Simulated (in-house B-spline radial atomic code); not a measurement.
Spin-orbit splittings of orbital energies (j = l + 1/2 less j = l - 1/2) and ratios of mean radii (lower j over upper j) along the 78-electron series, configuration [Xe] 4f14 5d10. Computed with a radial B-spline atomic code at the basis-set limit: Dirac-Hartree-Fock, average of the configuration, finite nuclei.

| ion | Z | splitting of 4f (eV) | radius ratio of 4f | splitting of 4p (eV) | radius ratio of 4p | splitting of 4d (eV) | radius ratio of 4d |
| --- | --- | --- | --- | --- | --- | --- | --- |
| U14+ | 92 | 11.255 | 0.98527 | 235.9 | 0.90122 | 43.73 | 0.97049 |
| Np15+ | 93 | 12.058 | 0.98506 | 251.08 | 0.89894 | 46.387 | 0.96999 |
| Pu16+ | 94 | ? | ? | ? | ? | ? | ? |
| Am17+ | 95 | ? | ? | ? | ? | ? | ? |
| Cm18+ | 96 | 14.719 | 0.98438 | 301.92 | 0.89177 | 55.122 | 0.96842 |
| Bk19+ | 97 | 15.695 | 0.98414 | 320.8 | 0.88927 | 58.302 | 0.96789 |

(1) Fill in the row of Pu16+.

(2) Fill in the row of Am17+.

(3) With what power of Z does the column «splitting of 4p (eV)» change over this range?

## Answers

(1) splitting of 4f (eV): 12.902; radius ratio of 4f: 0.98484; splitting of 4p (eV): 267.11; radius ratio of 4p: 0.8966; splitting of 4d (eV): 49.169; radius ratio of 4d: 0.96948.

(2) splitting of 4f (eV): 13.789; radius ratio of 4f: 0.98461; splitting of 4p (eV): 284.04; radius ratio of 4p: 0.89422; splitting of 4d (eV): 52.079; radius ratio of 4d: 0.96895.

(3) A fit of the logarithm of its size against log Z from Z = 92 to 97 has slope 5.81. An unscreened hydrogenic electron would give 4 at low Z; screening and relativity both raise the apparent power.

Run times: 6 timed runs behind this took 0.79 to 1.8 s of wall time each (median 1.2 s), on one thread (processor not recorded).
